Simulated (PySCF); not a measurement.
Excited states between 380 and 750 nm. Vertical TDDFT excitations of isolated species (PySCF; the level stands beside each; core orbitals frozen in the response), one conformer each, no solvent.

1. `C[C@H]1C[C@@H]([SiH3])C1`
2. `C=CC/C(=C/F)C(F)(F)F`
3. `O=C[SiH]1NCCN1`
4. `C=C(C)CC[SiH3]`
5. `C=CCCC[SiH3]`
6. `CCCCC`
7. `CCCCNCC`

For which of them does the calculation put a singlet between 380 and 750 nm?

3.

1. (CAM-B3LYP/def2-SVPD on a GFN2-xTB geometry) 167 nm (f 0.007); 157 nm (f 0.011); 153 nm (f 0.000); 151 nm (f 0.016); 150 nm (f 0.137).
2. (PBE0/def2-SVPD on a GFN2-xTB geometry) 192 nm (f 0.011); 183 nm (f 0.021); 170 nm (f 0.226); 165 nm (f 0.032); 162 nm (f 0.078).
3. (CAM-B3LYP/def2-SVPD on a PBE0-D3(BJ)/def2-SVP geometry) 411 nm (f 0.001); 246 nm (f 0.027); 228 nm (f 0.014); 198 nm (f 0.001); 197 nm (f 0.002). S1 lies in the visible range (380 to 750 nm), at 411 nm, f = 0.0008; light of that wavelength is violet, and its complementary colour is yellow-green; a Tamm–Dancoff triplet lies at 529 nm, without intensity as long as spin–orbit coupling is left out.
4. (CAM-B3LYP/def2-SVPD on a PBE0-D3(BJ)/def2-SVP geometry) 180 nm (f 0.115); 176 nm (f 0.191); 162 nm (f 0.017); 157 nm (f 0.027); 156 nm (f 0.004).
5. (CAM-B3LYP/def2-SVPD on a PBE0-D3(BJ)/def2-SVP geometry) 170 nm (f 0.040); 168 nm (f 0.527); 160 nm (f 0.006); 159 nm (f 0.031); 154 nm (f 0.002).
6. (CAM-B3LYP/def2-SVPD on a PBE0-D3(BJ)/def2-SVP geometry) 142 nm (f 0.000); 139 nm (f 0.015); 138 nm (f 0.000); 136 nm (f 0.002); 131 nm (f 0.003).
7. (PBE0/def2-SVPD on a PBE0-D3(BJ)/def2-SVP geometry) 212 nm (f 0.009); 197 nm (f 0.004); 192 nm (f 0.009); 189 nm (f 0.005); 179 nm (f 0.033).

Wall-clock times: TDDFT CAM-B3LYP/def2-SVPD (5 runs, 15 to 18 atoms), 53 s to 11 min each; TDDFT PBE0/def2-SVPD (2 runs, 16 to 22 atoms), 1.9 to 2.2 min each. They ran on one thread of various AMD EPYC and Intel Xeon processors (where recorded). The times give a sense of scale, and aren't a controlled comparison. Some hosts were shared with other jobs, which can slow a run.
